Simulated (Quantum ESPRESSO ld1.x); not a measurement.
Task: The mean radii <r> (bohr) of the occupied orbitals of an atom or ion are listed with their occupations. All-electron calculation, Dirac Kohn-Sham, PBEsol, spin-unpolarised, spherical densities, point nucleus. Program: ld1.x of Quantum ESPRESSO 7.5.

| orbital | occ. | <r> |
|---|---|---|
| 1s1/2 | 2 | 0.01197 |
| 2s1/2 | 2 | 0.04937 |
| 2p1/2 | 2 | 0.03949 |
| 2p3/2 | 4 | 0.05090 |
| 3s1/2 | 2 | 0.1292 |
| 3p1/2 | 2 | 0.1208 |
| 3p3/2 | 4 | 0.1412 |
| 3d3/2 | 4 | 0.1211 |
| 3d5/2 | 6 | 0.1270 |
| 4s1/2 | 2 | 0.2788 |
| 4p1/2 | 2 | 0.2760 |
| 4p3/2 | 4 | 0.3148 |
| 4d3/2 | 4 | 0.3085 |
| 4d5/2 | 6 | 0.3196 |
| 4f5/2 | 6 | 0.3022 |
| 4f7/2 | 8 | 0.3075 |
| 5s1/2 | 2 | 0.5660 |
| 5p1/2 | 2 | 0.5831 |
| 5p3/2 | 4 | 0.6637 |
| 5d3/2 | 4 | 0.7228 |
| 5d5/2 | 6 | 0.7497 |
| 6s1/2 | 2 | 1.207 |
| 6p1/2 | 2 | 1.316 |
| 6p3/2 | 4 | 1.521 |
| 5f5/2 | 3.85714 | 0.9833 |
| 5f7/2 | 5.14286 | 1.006 |

Name the element and its charge. Open shells, if any, are shared by 2j + 1.

Result: Z = 100, fermium, charge +5: Fm5+ in [Rn] 5f9. The 1s radius gives Z: for a bare nucleus <r> = (2 gamma + 1)/(2Z) with gamma = sqrt(1 - (Z/c)^2), 0.01184 bohr for Z = 100, and screening makes it slightly larger (0.01197 here). The occupations add up to 95, and the charge is Z minus that.

Cost: the calculation behind this needed 1.3 s of wall time on one thread (processor not recorded).
